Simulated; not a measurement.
Question: Name a neutral molecule of C, In, N, O and H with HOMO energy (PBE/def2-TZVPP) between -5.70 and -5.40 eV and HOMO energy (PBE0/def2-TZVPP) between -7.15 and -6.85 eV (PBE0-D4/def2-TZVP geometry).

Answer: `CC(C)[O][InH][NH2]` (-5.58 eV, -7.00 eV); `[CH3][In]([NH2])[OH]` (-5.61 eV, -7.01 eV); `C[O][In]([CH3])[NH2]` (-5.43 eV, -6.88 eV); `C[O][In]([NH2])[NH2]` (-5.59 eV, -7.10 eV). Other molecules can fit too; these were computed, each in one conformer that needn't be the lowest.

Wall times of runs on species here: PBE0-D4/def2-TZVP vibrational analysis (4 runs), 89 s to 3.6 min each. They ran on 2 to 4 threads of various AMD EPYC and Arm Neoverse processors, plus one NVIDIA H100 GPU for 2 of the runs. Shared hosts and GPUs; development build.
